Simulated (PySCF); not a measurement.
Dipole moment (D) of eight silicon and germanium compounds: PBE beside HF, computed with PySCF for isolated molecules in the bases named; differences from unrounded values. The eight are the first of their class met in an unordered collection, after screening for sound electronic states; none was chosen by its value, except that the dipole had to exceed 0.05 D. Each molecule has one DFT geometry for both levels.

```csv
molecule,basis,HF
"C2H7FSi3, SMILES F[SiH2]C#C[SiH2][SiH3]",def2-TZVP,1.65
"CH₆O₃Si₂, SMILES O=CO[SiH2][SiH2]O",def2-TZVP,2.87
"CH6Cl2OSi2, SMILES Cl[Si]([SiH2]O)(C)Cl",def2-TZVP,1.29
"Si(H)2(Br)(OEt) (C2H7BrOSi), SMILES CCO[SiH2]Br",def2-TZVP,1.70
"C2H5ClFNSi, SMILES N[Si@H](Cl)/C=C/F",def2-TZVP,1.95
"C2H7F2NSi, SMILES N[SiH2]CC(F)F",def2-TZVP,3.64
"C₃H₄ClNSi, SMILES Cl[Si@@H]1N=CC=C1",def2-TZVP,3.38
"C3H9GeN, SMILES [CH3][GeH]1[CH2]N[CH2]1",def2-TZVP,1.57
```

Question: Estimate the PBE values and say how PBE differs from HF over the set. (The exact figures need the calculation; the answer reports its results.)

Answer: 
```json
[
 {"molecule": "C2H7FSi3, SMILES F[SiH2]C#C[SiH2][SiH3]", "PBE": "1.48", "difference": "-0.17"},
 {"molecule": "CH₆O₃Si₂, SMILES O=CO[SiH2][SiH2]O", "PBE": "2.27", "difference": "-0.60"},
 {"molecule": "CH6Cl2OSi2, SMILES Cl[Si]([SiH2]O)(C)Cl", "PBE": "1.26", "difference": "-0.03"},
 {"molecule": "Si(H)2(Br)(OEt) (C2H7BrOSi), SMILES CCO[SiH2]Br", "PBE": "1.55", "difference": "-0.15"},
 {"molecule": "C2H5ClFNSi, SMILES N[Si@H](Cl)/C=C/F", "PBE": "1.90", "difference": "-0.05"},
 {"molecule": "C2H7F2NSi, SMILES N[SiH2]CC(F)F", "PBE": "3.31", "difference": "-0.33"},
 {"molecule": "C₃H₄ClNSi, SMILES Cl[Si@@H]1N=CC=C1", "PBE": "2.84", "difference": "-0.54"},
 {"molecule": "C3H9GeN, SMILES [CH3][GeH]1[CH2]N[CH2]1", "PBE": "1.39", "difference": "-0.19"}
]
```
PBE lies below HF in 8 and above it in 0 of the eight; the mean signed difference is -0.26 and the largest -0.60 D.
